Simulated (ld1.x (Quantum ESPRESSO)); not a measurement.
Pseudopotential generation for protactinium: ultrasoft, LDA (PZ), fully relativistic.

ld1.x (Quantum ESPRESSO) 7.5 input, shortened:

```
&input
   title='Pa', zed=91., rel=2, dft='PZ', iswitch=3,
   config='[Rn] 5f2 6d1 7s0 7p0', rel_dist='average'
 /
 &inputp
   pseudotype=3, tm=.true., lloc=-1, rcloc=3.10,
   nlcc=.true., new_core_ps=.true.,
   which_augfun='PSQ', rmatch_augfun_nc=.true.
 /
8
7S  1  0   0.00   0.00  3.20  3.40  0.0
7S  1  0   0.00   2.20  3.20  3.40  0.0
6P  2  1   6.00   0.00  2.55  3.10  0.0
7P  3  1   0.00   0.00  2.55  3.10  0.0
6D  3  2   1.00   0.00  3.20  3.70  0.0
6D  3  2   0.00  -0.70  3.20  3.70  0.0
5F  4  3   2.00   0.00  1.35  1.40  0.0
5F  4  3   0.00   3.70  1.35  1.40  0.0
 &test
   configts(1)='5f2 6p6 6d1 7s0 7p0'
 /
```

Open shells are filled in proportion to 2j + 1 (rel_dist='average').

All-electron outer shells of the reference configuration (LDA (PZ), scalar-relativistic, ld1.x):

```
shell  level (eV)  outermost node (bohr)  outermost maximum (bohr)
   5d     -106.08                   0.43                      0.82
   6s      -58.86                   0.80                      1.39
   6p      -35.40                   0.91                      1.65
   5f      -15.32                   0.45                      1.11
   7s      -14.88                   1.77                      3.24
   6d      -14.22                   1.10                      2.34
   7p      -10.04                   2.19                      4.11
```

(1) What does a ghost test show?

(2) Is the overlap operator S = 1 + Σ q|β⟩⟨β| positive definite (Bessel basis up to 400 Ry)?

Results:

(1) Ghost state, extra bound levels that the all-electron valence spectrum of the same l lacks: s at -22.6 eV (p3/2 not tested). A true bound ghost makes a file unfit for plane-wave use. The logarithmic derivative shows an extra or strongly shifted pseudo pole above the reference energy (d3/2 near 0.53 Ry).

(2) No: its lowest eigenvalue is -17618.477, in the p3/2 channel, so the generalised eigenproblem breaks down once the basis is large enough.

Test run stopped at test 1 of 7 (negative rho).

Its overlap operator is not positive definite in a basis up to 400 Ry (lowest eigenvalue p3/2 -17618.48), so the file is unfit for use: the generalised eigenproblem breaks down once the basis is large enough, and its test numbers describe a broken file.

Run time: the calculation behind this took 2.1 s of wall time on one thread (processor not recorded).
